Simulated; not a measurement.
Reactions of `C#[C][In]([Cl])[Cl]`.

Isolated molecules relaxed with PBE0-D4/def2-TZVP; ΔE leaves out vibrations. CBS: MP2 limit from def2 TZ/QZ plus the TZ coupled-cluster correction, frozen cores. This one scheme is used for every species. Elements past krypton have def2 core potentials. For Ge, In outer-core shells are correlated without core-valence functions, which leaves a few kJ/mol of doubt a bond. Scalar relativity is left out up to krypton. One conformer a species, not always the lowest.

Question: Order these by ΔE at CCSD(T)/CBS, lowest first. (An estimate is asked.)
A. `C#[C][In]([Cl])[Cl]` + H₂O → `[OH][In]([Cl])[Cl]` + `C#C`
B. `C#[C][In]([Cl])[Cl]` + H₂S → `[SH][In]([Cl])[Cl]` + `C#C`
C. `C#[C][In]([Cl])[Cl]` + `C[S][GeH2][Cl]` → `C[S][In]([Cl])[Cl]` + `C#[C][GeH2][Cl]`
D. `C#[C][In]([Cl])[Cl]` + H–F → `[F][In]([Cl])[Cl]` + `C#C`
E. `C#[C][In]([Cl])[Cl]` + `O[SiH2]F` → `C#CO[SiH2]F` + `[Cl][InH][Cl]`

Answer: B (-65.0 kJ/mol), C (-26.5 kJ/mol), D (-16.0 kJ/mol), A (+3.8 kJ/mol), E (+129.0 kJ/mol).

Largest T1 diagnostic: 0.014, for `[OH][In]([Cl])[Cl]`.

Wall times of runs on species here (2 to 9 atoms): PBE0-D4/def2-TZVP relaxation (14 runs), 0.6 s to 2.6 min each; PBE0-D4/def2-TZVP vibrational analysis (14 runs), 0.8 s to 4.3 min each. They ran on 2 to 4 threads of Arm Neoverse V2 or Intel Xeon at 2.5 GHz (where recorded). Some hosts were shared, so the times are rough. The program was a development build.
